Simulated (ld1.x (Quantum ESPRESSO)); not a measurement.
## Building the ultrasoft potential for Ac (LDA (PZ), scalar-relativistic).

The input file (ld1.x (Quantum ESPRESSO) 7.5):

```
&input
   title='Ac', zed=89., rel=1, dft='PZ', iswitch=3,
   config='[Rn] 5f0 6d1 7s1.5 7p0',
   nld=4, rlderiv=4.25, eminld=-5.0, emaxld=5.0, deld=0.02
 /
 &inputp
   pseudotype=3, tm=.true., lloc=-1, rcloc=1.65,
   nlcc=.true., new_core_ps=.true., rcore=1.00,
   which_augfun='PSQ', rmatch_augfun=1.30,
   file_pseudopw='Ac.UPF', file_wfcaegen='ae.wfc', file_wfcncgen='nc.wfc', file_beta='beta', file_chi='chi', file_wfcusgen='us.wfc'
 /
8
6S  1  0   2.00   0.00  2.55  2.95  0.0
7S  2  0   1.50   0.00  2.55  2.95  0.0
6P  2  1   6.00   0.00  2.60  2.95  0.0
7P  3  1   0.00   0.00  2.60  2.95  0.0
6D  3  2   1.00   0.00  3.00  3.90  0.0
6D  3  2   0.00   3.85  3.00  3.90  0.0
5F  4  3   0.00   0.00  1.70  2.10  0.0
5F  4  3   0.00   3.80  1.70  2.10  0.0
 &test
   configts(1)='5f0 6s2 6p6 6d1 7s1.5 7p0'
 /
```

Command:

```bash
ld1.x < Ac.in > Ac.out
```

Resulting log (shortened: banner, matrices, multipoles, cross overlaps and the repeated all-electron block are left out):

```
[... start of the log left out ...]
     s(7P/7P) =  1.000000  <r> =   5.5870  <r2> =   35.0694  r(max) =   4.8859

     ------------------------ End of All-electron run ------------------------

     --------------------- Generating US pseudopotential ---------------------

      Generating local potential from pseudized AE potential:
      Matching radius rcloc =   1.6500

      Local pseudo, rcloc= 1.668 Estimated cut-off energy=     8.88 Ry

      Computing core charge for nlcc:

       r > 1.01 : true rho core
      Core charge pseudized with two Bessel functions
      Integrated core pseudo-charge :  29.71
      Wfc-us  6S rcutus= 2.963  Estimated cut-off energy=     6.61 Ry
      Wfc-us  7S rcutus= 2.963  Estimated cut-off energy=    13.45 Ry
      Wfc-us  6P rcutus= 2.963  Estimated cut-off energy=     9.72 Ry
      Wfc-us  7P rcutus= 2.963  Estimated cut-off energy=    17.79 Ry
      Wfc-us  6D rcutus= 3.902  Estimated cut-off energy=     7.62 Ry
      Wfc-us  6D rcutus= 3.902  Estimated cut-off energy=    11.90 Ry
      Wfc-us  5F rcutus= 2.088  Estimated cut-off energy=    35.89 Ry
      Wfc-us  5F rcutus= 2.088  Estimated cut-off energy=    32.96 Ry

      Problem with multipole  1  0:  1  0 l3=  0     -0.0000181

     Q pseudized with Bessel functions
     Expected ecutrho=     323.8700 due to l1=  3   l2=  3

 %%%%%%%%%%%%%%%%%%%%%%%%%%%%%%%%%%%%%%%%%%%%%%%%%%%%%%%%%%%%%%%%%%%%%%%%%%%%%%
     Error in routine chargeps (1):
     negative rho
 %%%%%%%%%%%%%%%%%%%%%%%%%%%%%%%%%%%%%%%%%%%%%%%%%%%%%%%%%%%%%%%%%%%%%%%%%%%%%%

     stopping ...
```

The run stopped because the spherical valence density built from the smooth waves and the augmentation charge turned negative at some radius.

The run took about 0.24 s on one core of a shared server CPU.
